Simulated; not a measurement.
Mean radius of the outermost occupied orbital (bohr) across the periodic table, ions of charge +3 in their NIST ground configurations, period by period with the f blocks last; some elements are not shown. Calculated with a radial shooting solver on a logarithmic mesh with Libxc functionals: scalar-relativistic Kohn-Sham, PBE, spin-unpolarised, spherical densities, finite nucleus; Fermi nuclear charge, rms radius of each element as measured or else 0.836 A^(1/3) + 0.57 fm.

B 0.326(1s)  C 1.28(2s)  N 1.11(2s)  O 0.977(2s)  F 0.877(2s)  Ne 0.795(2s)
Mg 0.671(2s)  Al 0.623(2s)  Si 1.85(3s)  P 1.67(3s)  S 1.66(3p)  Cl 1.52(3p)  Ar 1.40(3p)
K 1.29(3p)  Ca 1.21(3p)  Sc 1.13(3p)  Ti 1.26(3d)  V 1.18(3d)  Cr 1.11(3d)  Mn 1.04(3d)  Fe 0.989(3d)  Co 0.940(3d)  Ni 0.896(3d)  Cu 0.856(3d)  Zn 0.820(3d)  Ga 0.787(3d)  Ge 1.85(4s)  As 1.74(4s)  Se 1.88(4p)  Br 1.77(4p)  Kr 1.66(4p)
Rb 1.57(4p)  Sr 1.49(4p)  Zr 1.84(4d)  Nb 1.71(4d)  Mo 1.61(4d)  Tc 1.52(4d)  Ru 1.44(4d)  Rh 1.37(4d)  Pd 1.31(4d)  Ag 1.25(4d)  Cd 1.20(4d)  In 1.15(4d)  Sn 2.12(5s)  Sb 2.02(5s)  Te 2.23(5p)  I 2.11(5p)  Xe 2.01(5p)
Cs 1.92(5p)  Ba 1.83(5p)  Lu 1.37(5p)  Hf 1.94(5d)  Ta 1.84(5d)  W 1.76(5d)  Re 1.68(5d)  Os 1.61(5d)  Ir 1.54(5d)  Pt 1.49(5d)  Au 1.43(5d)  Hg 1.39(5d)  Tl 1.34(5d)  Pb 2.10(6s)  Bi 2.01(6s)  Po 2.36(6p)  At 2.26(6p)  Rn 2.16(6p)
Fr 2.07(6p)  Ra 1.99(6p)  Lr 1.48(6p)  Rf 2.70(7s)  Db 2.06(6d)  Sg 1.98(6d)  Bh 1.90(6d)  Hs 2.38(7s)
La 1.76(5p)  Ce 1.72(5p)  Pr 1.68(5p)  Nd 1.64(5p)  Pm 1.61(5p)  Sm 1.58(5p)  Eu 1.55(5p)  Gd 1.53(5p)  Tb 1.50(5p)  Dy 1.48(5p)  Ho 1.46(5p)  Er 1.43(5p)  Tm 1.41(5p)  Yb 1.39(5p)
Ac 1.92(6p)  Th 1.87(6p)  Pa 1.82(6p)  U 1.78(6p)  Np 1.75(6p)  Pu 1.71(6p)  Am 1.68(6p)  Cm 1.65(6p)  Bk 1.62(6p)  Cf 1.60(6p)  Es 1.57(6p)  Fm 1.55(6p)  Md 1.53(6p)  No 1.51(6p)

Time and hardware: 102 timed runs behind this needed 0.04 to 5.2 s of wall time each (median 0.16 s), on one thread (processor not recorded).
